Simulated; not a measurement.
Initial-state core-level shifts of neutral americium when its valence configuration changes from [Rn] 5f7 7s2. Calculated with a radial shooting solver on a logarithmic mesh with Libxc functionals: scalar-relativistic Kohn-Sham, PBE, spin-polarised, spherical densities, point nucleus; open shells are filled with parallel spins first (spin-orbit coupling, left out, can overturn this in heavy ions). Shifts are changes of the shell-averaged eigenvalues in eV (positive: less bound).

| valence | 3s | 5s | 5p | 6p |
|---|---|---|---|---|
| 5f7 6d1 7s1 | +0.609 | +0.633 | +0.648 | +0.834 |
| 5f6 6d2 7s1 | -4.094 | -3.969 | -3.862 | -1.353 |
| 5f7 6d0.5 7s1 7p0.5 | -0.372 | -0.359 | -0.351 | -0.236 |
| 5f6 7s2 7p1 | -7.755 | -7.656 | -7.570 | -5.137 |
| 5f7 7p2 | -2.815 | -2.825 | -2.829 | -2.850 |
| 5f6 6d1 7s2 | -5.129 | -5.020 | -4.925 | -2.506 |
| 5f5 6d2 7s2 | -10.621 | -10.310 | -10.083 | -4.825 |

Timing: 8 timed runs behind this took 0.38 to 0.43 s of wall time each (median 0.39 s), on one thread (processor not recorded).
